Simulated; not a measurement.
The actinium anion Ac- inside a hard spherical wall (all orbitals vanish at R), configuration held at [Rn] 6d2 7s2 and not refilled when levels cross. Calculated with a radial shooting solver on a logarithmic mesh with Libxc functionals: scalar-relativistic Kohn-Sham, LDA (Slater exchange, Perdew-Wang correlation), spin-unpolarised, spherical densities, point nucleus. Eigenvalues in eV, with the zero of energy where the potential of the charges vanishes at infinity; a dash marks a level that is unbound or too diffuse for the functional's potential to be trusted. A positive occupied level is held by the wall or, in an anion where self-interaction has pushed it up, behind a barrier. The pressure on the wall is -dE/dV.

R (bohr) = 20: E (hartree) -25690.8169; kinetic (hartree) 29843.183; e(6s) -36.275; e(6p) -15.739; e(7s) -0.265; e(7p, empty) 1.579; e(6d) 1.627; e(7d, empty) 2.357; pressure (GPa) 0.00200
R (bohr) = 15: E (hartree) -25690.8141; kinetic (hartree) 29843.183; e(6s) -35.892; e(6p) -15.363; e(7s) -0.002; e(7p, empty) 1.980; e(6d) 1.939; e(7d, empty) 3.562; pressure (GPa) 0.0108
R (bohr) = 12: E (hartree) -25690.8077; kinetic (hartree) 29843.205; e(6s) -35.417; e(6p) -14.898; e(7s) 0.316; e(7p, empty) 2.509; e(6d) 2.327; e(7d, empty) 5.059; pressure (GPa) 0.0662
R (bohr) = 10: E (hartree) -25690.7924; kinetic (hartree) 29843.271; e(6s) -34.710; e(6p) -14.213; e(7s) 0.815; e(7p, empty) 3.320; e(6d) 2.910; e(7d, empty) 7.054; pressure (GPa) 0.309
R (bohr) = 7: E (hartree) -25690.6613; kinetic (hartree) 29843.782; e(6s) -31.801; e(6p) -11.452; e(7s) 3.408; e(7p, empty) 7.396; e(6d) 5.486; e(7d, empty) 15.253; pressure (GPa) 5.20
R (bohr) = 6: E (hartree) -25690.4920; kinetic (hartree) 29844.394; e(6s) -29.714; e(6p) -9.524; e(7s) 5.937; e(7p, empty) 11.302; e(6d) 7.588; e(7d, empty) 22.026; pressure (GPa) 16.4
R (bohr) = 5: E (hartree) -25690.0638; kinetic (hartree) 29845.965; e(6s) -26.276; e(6p) -6.388; e(7s) 11.358; e(7p, empty) 19.404; e(6d) 11.497; e(7d, empty) 34.643; pressure (GPa) 64.5
R (bohr) = 4: E (hartree) -25688.7188; kinetic (hartree) 29851.056; e(6s) -19.533; e(6p) 0.052; e(7s) 25.547; e(7p, empty) 39.056; e(6d) 20.397; e(7d, empty) 61.956; pressure (GPa) 353
R (bohr) = 3.5: E (hartree) -25686.9404; kinetic (hartree) 29857.650; e(6s) -13.331; e(6p) 6.595; e(7s) 41.689; e(7p, empty) 59.847; e(6d) 29.785; e(7d, empty) 88.779; pressure (GPa) 968
R (bohr) = 2.5: E (hartree) -25673.4378; kinetic (hartree) 29903.436; e(6s) 17.500; e(6p) 44.123; e(7s) 136.41; e(7p, empty) 172.29; e(6d) 83.388; e(7d, empty) 222.58; pressure (GPa) 11200

Timing: 10 timed runs behind this needed 0.17 to 0.26 s of wall time each (median 0.19 s), on one thread (processor not recorded).
